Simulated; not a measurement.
## Worked example: the barrier

An elementary step of CH₇BO₃, singlet (BH₃O₃ ([OH][B]([OH])[OH]) + CH₄ → CH₅BO₂ ([CH3][B]([OH])[OH]) + H₂O; bonds formed: B1–C6, O2–H5; bonds broken: B1–O2, H5–C6). “Start” is the structure reached by relaxing down from the saddle towards the reactants; PBE0-D4/def2-TZVP structures. The saddle:

B1  (-0.096, -0.482, 0.238)
O2  (1.458, -0.614, -0.110)
O3  (-0.355, -0.526, 1.604)
O4  (-0.840, -1.337, -0.579)
H5  (0.886, 0.373, -0.491)
C6  (-0.242, 1.220, -0.420)
H7  (1.536, -1.279, -0.804)
H8  (0.339, -0.141, 2.139)
H9  (-1.414, -1.891, -0.047)
H10  (0.201, 2.031, 0.163)
H11  (-0.161, 1.446, -1.489)
H12  (-1.310, 1.202, -0.204)
(Å)

Computed with an electronic-structure code (basis: def2-TZVPP and def2-QZVPP); correlated methods freeze the cores.

Energies in eV:

| quantity | saddle | start |
| --- | --- | --- |
| Hartree–Fock, triple zeta (X = 3) | -7928.94039 | -7932.86282 |
| Hartree–Fock, quadruple zeta (X = 4) | -7929.31251 | -7933.25136 |
| MP2 correlation, X = 3 | -28.60466 | -27.58204 |
| MP2 correlation, X = 4 | -30.73284 | -29.70655 |
| CCSD(T) correlation, X = 3 | -30.27516 | -29.34746 |

Question: Work out the barrier at the basis limit: extrapolate Hartree–Fock as E(X) = E∞ + A exp(−7.88 √X) and the MP2 correlation as E(X) = E∞ + B X^−2.97 (the exponents that Neese and Valeev fitted for def2-TZVPP and QZVPP), then add CCSD(T) − MP2 in triple zeta.

Answer: Each step is linear, so take the differences first (saddle − start): Hartree–Fock 3.92243 (X = 3) and 3.93885 (X = 4); MP2 correlation -1.02262 and -1.02629; CCSD(T) correlation -0.92770.
Two points give E∞ = E(4) + w [E(4) − E(3)], with w = 1/(exp(7.88 (2 − √3)) − 1) = 0.1377 for Hartree–Fock and w = 1/((4/3)^2.97 − 1) = 0.7407 for the correlation.
Hartree–Fock: 3.93885 + 0.1377 × 0.01642 = 3.9411 eV.
MP2 correlation: -1.02629 + 0.7407 × (-0.00367) = -1.0290 eV.
CCSD(T) − MP2: -0.92770 − (-1.02262) = 0.0949 eV.
Sum: 3.9411 + (-1.0290) + 0.0949 = 3.0070 eV, or 69.34 kcal/mol. Plain CCSD(T) in triple zeta gives 2.9947 eV, so the larger basis shifts the result by 0.0123 eV.

The T1 diagnostic stays at or below 0.012.

Labels in which every atom is bracketed show which atoms are joined, not bond orders.

For scale, one of the runs: CCSD(T)/def2-TZVPP, 253 basis functions, launched by `dft run in.yaml --threads 8 --pin off --events-out ev --progress --plain --max-ram 19148MiB`. Time: 29 s of wall clock on 8 CPU threads of an AMD EPYC 9R45; the host was shared. Peak host memory: 6.2 GiB.
